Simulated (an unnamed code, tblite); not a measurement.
Removing and adding an electron: AlEt2(SiH3) (C₄H₁₃AlSi). Charge 0, multiplicity 1. Geometry: PBE-D4/def2-SVP. The unnamed code, gas phase; energy differences of separate SCF runs; the oxidised species was run as a doublet alone; the reduced species was run as a doublet alone.

```xyz
19

Al    0.136   -0.099   -0.028
C     1.822    0.927    0.151
C     1.696    2.458    0.201
H     2.503    0.611   -0.674
H     2.327    0.547    1.072
H     2.677    2.964    0.331
H     1.243    2.866   -0.727
H     1.047    2.792    1.038
C     0.170   -2.061   -0.302
C    -1.160   -2.819   -0.161
H     0.944   -2.487    0.378
H     0.598   -2.219   -1.323
H    -1.056   -3.906   -0.369
H    -1.581   -2.726    0.863
H    -1.935   -2.428   -0.854
Si   -1.996    1.156    0.079
H    -2.125    1.905    1.388
H    -3.239    0.310   -0.059
H    -2.069    2.210   -1.004
```

The xTB rows come from tblite. Correlated methods freeze 14 core orbitals. The rows differ in basis, and correlated rows in double-zeta sets carry the largest basis error.

```
             level  −HOMO (eV)  vertical IE (eV)  −LUMO (eV)  vertical EA (eV)  HOMO–LUMO gap (eV)  IE − EA (eV)                       remarks
          GFN1-xTB       10.38             12.62        6.61                 –                3.77             –                             –
       HF/def2-SVP           –              8.46           –                 –                   –             –                             –
PBE0-D4/def2-TZVPD        6.98                 –        1.44              0.13                5.54             –  HOMO above zero (-1 doublet)
      MP2/def2-SVP           –              8.90           –                 –                   –             –                             –
     CCSD/def2-SVP           –              8.89           –                 –                   –             –                             –
  CCSD(T)/def2-SVP           –              8.86           –                 –                   –             –                             –
```

Q: Estimate the rows for GFN2-xTB, PBE-D4/def2-TZVPD, PBE0-D4/def2-TZVP, ωB97X-V/def2-TZVP, ωB97X-V/def2-TZVPD.

A: 
| level | −HOMO (eV) | vertical IE (eV) | −LUMO (eV) | vertical EA (eV) | HOMO–LUMO gap (eV) | IE − EA (eV) | remarks |
| --- | --- | --- | --- | --- | --- | --- | --- |
| GFN2-xTB | 9.08 | 11.62 | 5.60 | 3.19 | 3.48 | 8.43 | – |
| PBE-D4/def2-TZVPD | 5.91 | – | 2.20 | 0.19 | 3.71 | – | HOMO above zero (-1 doublet) |
| PBE0-D4/def2-TZVP | 6.98 | 8.74 | 1.43 | – | 5.55 | – | – |
| ωB97X-V/def2-TZVP | 9.23 | 8.97 | -0.45 | – | 9.67 | – | – |
| ωB97X-V/def2-TZVPD | 9.22 | – | -0.43 | -0.16 | 9.66 | – | – |

Run but left out: PBE-D4/def2-TZVP (charge +1 doublet: an occupied level 0.15 eV above an empty one).   A HOMO above zero means that the electron is unbound at that level or that self-interaction error raises the level; the energy of removing that electron tells which. Raw xTB energy differences between charge states are shifted by several eV; the methods need an empirical correction for them. A negative affinity means that the extra electron isn't bound; its size then hangs on the basis.

Wall-clock times with 19 atoms in the input: CCSD(T)/def2-SVP single point in the unnamed code (2 runs), 11 to 20 s each on one NVIDIA H100 GPU, with 2 threads; PBE0-D4/def2-TZVP single point in the unnamed code (2 runs), 16 to 17 s each on one NVIDIA H100 GPU, with 2 threads; wB97X-V/def2-TZVP single point in the unnamed code (2 runs), 14 to 21 s each on one NVIDIA H100 GPU, with 2 threads; PBE0-D4/def2-TZVPD single point in the unnamed code (2 runs), 15 to 20 s each on one NVIDIA H100 GPU, with 2 threads; PBE-D4/def2-TZVPD single point in the unnamed code (2 runs), 13 to 23 s each on one NVIDIA H100 GPU, with 2 threads; wB97X-V/def2-TZVPD single point in the unnamed code (2 runs), 14 to 31 s each on one NVIDIA H100 GPU, with 2 threads. They ran on 2 threads of AMD EPYC 7R13, plus one NVIDIA H100 GPU. The hosts and some GPUs were shared, and the unnamed code was a development build.
